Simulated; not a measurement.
`C#CC[SiH3]` → `C#CC` + `[SiH2]` at 400 K and 1 bar (silylene formation by 1,1-elimination).

Isolated molecules relaxed with PBE0-D4/def2-TZVP; ΔE leaves out vibrations. CCSD(T)/CBS is the MP2 limit (def2-TZVPP, def2-QZVPP) plus CCSD(T) − MP2 in def2-TZVPP, frozen cores. This one scheme is used for every species.

| species | CCSD(T)/CBS energy (Eh) | H − E (kJ/mol) | S (J/(mol·K)) |
| --- | --- | --- | --- |
| `C#CC[SiH3]` | -406.77430 | 215.2 | 341.9 |
| `C#CC` | -116.49627 | 165.8 | 265.8 |
| `[SiH2]` | -290.19011 | 44.2 | 218.1 |

H − E and S are ideal-gas, rigid-rotor, harmonic terms from PBE0-D4/def2-TZVP. 1 Eh = 2625.50 kJ/mol, R = 8.31446 J/(mol·K).

By hand: ΔE, ΔH, ΔS and ΔG.

ΔE = (-116.49627) + (-290.19011) − (-406.77430) = 0.08792 Eh = 230.8 kJ/mol. Δ(H − E) = 165.8 + 44.2 − 215.2 = -5.2, so ΔH = 225.6 kJ/mol. ΔS = 265.8 + 218.1 − 341.9 = 142.0 J/(mol·K). ΔG = 225.6 − 400 × (142.0)/1000 = 168.8 kJ/mol.

By hand: the equilibrium constant, and the temperature at which ΔG would vanish if ΔH and ΔS stayed fixed.

log₁₀ K = −ΔG/(RT ln 10) = -22.0. ΔG = 0 at ΔH/ΔS = 1589 K.

The number of gas molecules changes by +1, which sets the sign of ΔS. A doubt of 5 kJ/mol in ΔE shifts log₁₀ K by 0.7 here. These are equilibria of isolated gas molecules and say nothing of rates. Largest T1 diagnostic: 0.014 (customary marks: 0.02 for closed shells, 0.045 for open ones).

Wall times of runs on species here (3 to 10 atoms): PBE0-D4/def2-TZVPP single point (3 runs), 0.25 to 2.4 s each; PBE0-D4/def2-TZVP relaxation (3 runs), 1.3 to 17 s each; CCSD(T)/def2-TZVPP single point (3 runs), 0.35 to 52 s each; PBE0-D4/def2-TZVP vibrational analysis (3 runs), 0.9 s to 1.9 min each. They ran on 2 to 4 threads of AMD EPYC 9R14 or Arm Neoverse V1 (where recorded). Some hosts were shared with other jobs. The program was a development build.
